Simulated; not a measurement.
input.yaml

```yaml
crystal:
  lattice:
    - [7.14, 0.0, 0.0]
    - [-3.57, 6.183421, 0.0]
    - [0.0, 0.0, 14.9]
  atoms:
    - { symbol: Pt, position: [0.0, 0.0, 0.1644295] }
    - { symbol: S, position: [0.3333333, 0.1666667, 0.261745] }
    - { symbol: S, position: [0.1666667, 0.3333333, 0.0671141] }
    - { symbol: Pt, position: [0.0, 0.5, 0.1644295] }
    - { symbol: S, position: [0.3333333, 0.6666667, 0.261745] }
    - { symbol: S, position: [0.1666667, 0.8333333, 0.0671141] }
    - { symbol: Pt, position: [0.5, 0.0, 0.1644295] }
    - { symbol: S, position: [0.8333333, 0.1666667, 0.261745] }
    - { symbol: S, position: [0.6666667, 0.3333333, 0.0671141] }
    - { symbol: Pt, position: [0.5, 0.5, 0.1644295] }
    - { symbol: S, position: [0.8333333, 0.6666667, 0.261745] }
    - { symbol: S, position: [0.6666667, 0.8333333, 0.0671141] }
    - { symbol: Ni, position: [0.3174288, 0.6386537, 0.4181208], spin: 1.0 }
magnetization:
  spin_polarized: true
basis:
  ecutwfc: 420.0
kpoints:
  mp_grid: { grid: [2, 2, 1] }
hamiltonian:
  xc: pbe
  dispersion: d3bj
scf:
  occupations: { method: fermi_dirac, width: 0.02 }
  lower_state_search: "off"
relax:
  f_tol: 0.03
  max_steps: 60
  adjacent_minimum: "off"
```

Command:

```bash
$ dft run input.yaml --threads 4 --pin off --max-ram 10240MiB --backend cpu --events-out ev --progress --plain --runs-dir out
```

Hardware: 4 threads of Intel(R) Xeon(R) 6975P-C (Granite Rapids) (shared host).

**Question.** Roughly how long does this run take, and how much memory?

**Answer.** 46 s, with a peak of 1.5 GiB, for 8 ionic steps.
